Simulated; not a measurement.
C₈H₇CoO₂Se⁺, that is Co(C5H4SeMe)(CO)2 with one electron fewer, relaxed as a doublet with UKS PBE-D4/def2-SVP, starting from the PBE-D4/def2-SVP geometry of the neutral singlet. Force threshold 0.03 eV/Å.

Start:

```xyz
19

Co    0.4976    1.0673   -1.0389
C    -0.3842   -0.3315    0.1944
Se   -2.1070   -1.1335   -0.0739
C    -2.0231   -2.3220    1.4929
C    -0.1235    0.8581    0.9704
C     1.2773    1.0957    0.8959
C     1.8974    0.0197    0.1326
C     0.8790   -0.8692   -0.2871
H    -2.9668   -2.9013    1.4951
H    -1.9518   -1.7308    2.4253
H    -1.1652   -3.0148    1.4076
H    -0.8783    1.4650    1.4821
H     1.8128    1.9418    1.3441
H     2.9682   -0.0664   -0.0876
H     0.9909   -1.7782   -0.8884
C     1.4073    2.3445   -1.7659
O     2.0284    3.2037   -2.2472
C    -0.6800    1.0734   -2.3026
O    -1.4792    1.0785   -3.1487
```

```
step   energy (eV)  largest force component (eV/Å)  SCF passes
   1  -115423.6014                           2.200          59
   2  -115423.6907                           0.947          36
   3  -115423.7516                           0.365          37
   4  -115423.7721                           0.651          43
   5  -115423.7998                           0.237          32
   6  -115423.8107                           0.112          30
   7  -115423.8167                           0.155          30
   8  -115423.8271                           0.471          34
   9  -115423.8398                           0.792          31
  10  -115423.8557                           0.728          31
  11  -115423.8769                           0.748          31
  13  -115423.9513                           0.586          30
  15  -115424.0310                           0.299          31
  17  -115424.1065                           0.228          31
  19  -115424.1683                           0.112          31
  21  -115424.2170                           0.367          31
  23  -115424.2531                           0.566          30
  25  -115424.2680                           0.543          30
  27  -115424.2869                           0.333          26
  29  -115424.2896                           0.043          25
  30  -115424.2902                           0.021          26
```

Force components are those of the run's own axes.

End:

Cartesian coordinates in Å:
```
Co 0.274 0.758 -0.936
C 0.091 -1.036 0.180
Se -1.503 -2.029 0.162
C -2.377 -1.279 1.740
C 0.458 0.080 1.013
C 1.747 0.576 0.571
C 2.140 -0.172 -0.567
C 1.097 -1.137 -0.848
H -3.332 -1.831 1.832
H -2.587 -0.203 1.591
H -1.757 -1.457 2.638
H -0.103 0.461 1.874
H 2.303 1.401 1.033
H 3.057 -0.033 -1.153
H 1.107 -1.864 -1.670
C -0.419 2.353 -0.582
O -0.854 3.388 -0.332
C 0.307 0.953 -2.702
O 0.352 1.071 -3.844
```

By distances, no bond broke or formed. The bond that changes most is Co1–C2, from 2.06 to 2.12 Å (atoms count from 1).

No frequencies were taken in this run, so the end may be a saddle point.

Hardware: 2 threads of AMD EPYC 7R13 on a shared host and a share (18 GiB) of an NVIDIA H100 80GB HBM3. Wall time 86 s, peak host memory 0.89 GiB.
